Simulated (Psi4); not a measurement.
C$_{4}$H$_{16}$Al$_{2}$N$_{2}$, triplet, at a GFN2-xTB geometry of the parent state (such geometries of metal compounds can be far from the true shape) (a higher spin typed on purpose: for a closed-shell molecule this is an excited state); BLYP/STO-3G (Psi4 1.11).

The Psi4 input:
```
memory 2 GB

molecule mol {
0 3
  Al    1.419994   -0.022613   -0.000459
  Al   -1.419994    0.022614    0.001247
  N     0.021838    1.370920    0.008562
  H     0.031255    1.992690   -0.797275
  H     0.031991    1.977680    0.825875
  C     2.299819   -0.034306    1.783849
  H     2.934029   -0.915617    1.921278
  H     1.603138   -0.022114    2.628962
  H     2.961775    0.826718    1.919014
  C     2.272138   -0.038518   -1.797930
  H     2.903808   -0.920217   -1.944207
  H     2.931556    0.822237   -1.946470
  H     1.560884   -0.028274   -2.630797
  N    -0.021825   -1.370893    0.012124
  H    -0.032243   -1.994739   -0.792095
  H    -0.030962   -1.975544    0.831010
  C    -2.297601    0.038909    1.786610
  H    -2.959387   -0.821763    1.924817
  H    -2.931641    0.920573    1.922554
  H    -1.599871    0.028895    2.630885
  C    -2.274369    0.033886   -1.795199
  H    -2.933971   -0.827248   -1.940701
  H    -1.564151    0.021493   -2.628920
  H    -2.906223    0.915206   -1.942964
}

set basis sto-3g
set reference uks

energy('blyp')
print_variables()
```

Task: Write the output that Psi4 gives for this input, abridged.

Result: 
```
   => Loading Basis Set <=

    Name: STO-3G
    Role: ORBITAL
    Keyword: BASIS

         ---------------------------------------------------------
                                   SCF
               by Justin Turney, Rob Parrish, Andy Simmonett
                          and Daniel G. A. Smith
                              UKS Reference
         ---------------------------------------------------------

  ==> Geometry <==

    Molecular point group: c1
    Full point group: C1

    Geometry (in Angstrom), charge = 0, multiplicity = 3:

       Center              X                  Y                   Z               Mass
    ------------   -----------------  -----------------  -----------------  -----------------
         AL           1.419993911439    -0.022613225038    -0.000593886047    26.981538530000
         AL          -1.419994088561     0.022613774962     0.001112113953    26.981538530000
         N            0.021837911439     1.370919774962     0.008427113953    14.003074004430
         H            0.031254911439     1.992689774962    -0.797409886047     1.007825032230
         H            0.031990911439     1.977679774962     0.825740113953     1.007825032230
         C            2.299818911439    -0.034306225038     1.783714113953    12.000000000000
         H            2.934028911439    -0.915617225038     1.921143113953     1.007825032230
         H            1.603137911439    -0.022114225038     2.628827113953     1.007825032230
         H            2.961774911439     0.826717774962     1.918879113953     1.007825032230
         C            2.272137911439    -0.038518225038    -1.798064886047    12.000000000000
         H            2.903807911439    -0.920217225038    -1.944341886047     1.007825032230
         H            2.931555911439     0.822236774962    -1.946604886047     1.007825032230
         H            1.560883911439    -0.028274225038    -2.630931886047     1.007825032230
         N           -0.021825088561    -1.370893225038     0.011989113953    14.003074004430
         H           -0.032243088561    -1.994739225038    -0.792229886047     1.007825032230
         H           -0.030962088561    -1.975544225038     0.830875113953     1.007825032230
         C           -2.297601088561     0.038908774962     1.786475113953    12.000000000000
         H           -2.959387088561    -0.821763225038     1.924682113953     1.007825032230
[...]
      Ntotal   =   80.0000060033 ; deviation = 6.003e-06

   @Spin Contamination Metric:   1.387035604E-03
   @S^2 Expected:                2.000000000E+00
   @S^2 Observed:                2.001387036E+00
   @S   Expected:                1.000000000E+00
   @S   Observed:                1.000000000E+00

    Orbital Energies [Eh]
    ---------------------

    Alpha Occupied:

[...]
    Alpha Virtual:

[...]
    Beta Occupied:

[...]
    Beta Virtual:

[...]
      64A      0.530617

    Final Occupation by Irrep:
              A
    DOCC [    39 ]
    SOCC [     2 ]
    NA   [    41 ]
    NB   [    39 ]

  @DF-UKS Final Energy:  -746.90826741636215

   => Energetics <=

    Nuclear Repulsion Energy =            546.2661029339762990
    One-Electron Energy =               -2120.6069554699265609
    Two-Electron Energy =                 906.3686578947347243
    DFT Exchange-Correlation Energy =     -78.9360727751465561
    Empirical Dispersion Energy =           0.0000000000000000
    VV10 Nonlocal Energy =                  0.0000000000000000
    Total Energy =                       -746.9082674163621505

  UHF NO Occupations:
  HONO-2 :   39  A 1.9997774
  HONO-1 :   40  A 1.0000000
  HONO-0 :   41  A 1.0000000
  LUNO+0 :   42  A 0.0002226
  LUNO+1 :   43  A 0.0001114
  LUNO+2 :   44  A 0.0000723
  LUNO+3 :   45  A 0.0000600

Computation Completed

Properties will be evaluated at   0.000000,   0.000000,   0.000000 [a0]

Properties computed using the SCF density matrix

 Multipole Moments:

 ------------------------------------------------------------------------------------
     Multipole            Electronic (a.u.)      Nuclear  (a.u.)        Total (a.u.)
 ------------------------------------------------------------------------------------

 L = 1.  Multiply by 2.5417464519 to convert [e a0] to [Debye]
 Dipole X            :         -0.0000510           -0.0000134           -0.0000644
 Dipole Y            :          0.0000544           -0.0000265            0.0000280
 Dipole Z            :          0.0451410           -0.0204069            0.0247341
 Magnitude           :                                                    0.0247342

 ------------------------------------------------------------------------------------

  Variable Map:
  ----------------------------------------------------------------------------
[...]
  Array Variable Map:
  ----------------------------------------------------------------------------
[...]
[...]
```
